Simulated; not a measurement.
Reactions of `O[BH][SnH2][F]`.

Computed with an electronic-structure code on PBE0-D4/def2-TZVP structures; ΔE is electronic, products minus reactants. CBS: MP2 limit from def2 TZ/QZ plus the TZ coupled-cluster correction, frozen cores. This one scheme is used for every species. DFT in def2-TZVPP. B3LYP here is the variant with VWN-RPA as its local correlation; programs differ in this. No spin–orbit coupling; open shells (•) take unrestricted orbitals. def2 core potentials past Kr. For Sn outer-core shells are correlated without core-valence functions, which leaves a few kJ/mol of doubt a bond. Each species was taken in one conformer, which may not be the lowest.

| reaction | B3LYP-D4 (kJ/mol) | PBE-D4 (kJ/mol) | CCSD(T)/CBS(def2) (kJ/mol) |
| --- | --- | --- | --- |
| `O[BH][SnH2][F]` → `[BH]O`• + `[F][SnH2]`• | 305 | 312 | 334 |
| `O[BH][SnH2][F]` + NH₃ → `[NH2][SnH2][F]` + `BO` | 3 | 14 | 0 |
| `O[BH][SnH2][F]` + `C#CC=C` → `C#CBO` + `C=[CH][SnH2][F]` | -29 | -18 | -39 |
| `O[BH][SnH2][F]` + `NC(F)[SiH3]` → `NC(F)([SiH3])BO` + `[F][SnH3]` | 12 | 17 | 16 |
| `O[BH][SnH2][F]` + CH₃NH₂ → `CNBO` + `[F][SnH3]` | -118 | -108 | -113 |
| `O[BH][SnH2][F]` + CH₃OH → `C[O][SnH2][F]` + `BO` | -18 | -5 | -21 |
| `O[BH][SnH2][F]` + H₂ → `[F][SnH3]` + `BO` | -11 | 2 | -8 |
| `O[BH][SnH2][F]` + `BC=C` → `BC(=C)BO` + `[F][SnH3]` | -11 | -5 | -10 |
| `O[BH][SnH2][F]` + `BCB` → `B[CH2][SnH2][F]` + `BBO` | 35 | 40 | 30 |
| `O[BH][SnH2][F]` + `OC(F)(F)F` → `[F][SnH2][O]C(F)(F)F` + `BO` | -34 | -18 | -36 |

Largest T1 diagnostic: 0.017, for `[F][SnH2]`•.

Wall times of runs on species here (2 to 13 atoms): PBE-D4/def2-TZVPP single point (24 runs), 0.1 to 4.3 s each on 2 to 4 threads, plus one NVIDIA H100 GPU for one of the runs; PBE0-D4/def2-TZVP vibrational analysis (20 runs), 0.15 s to 2.5 min each on 2 to 4 threads. They ran on various AMD EPYC, Arm Neoverse and Intel Xeon processors (where recorded). Some hosts and some GPUs were shared with other jobs. The program was a development build.
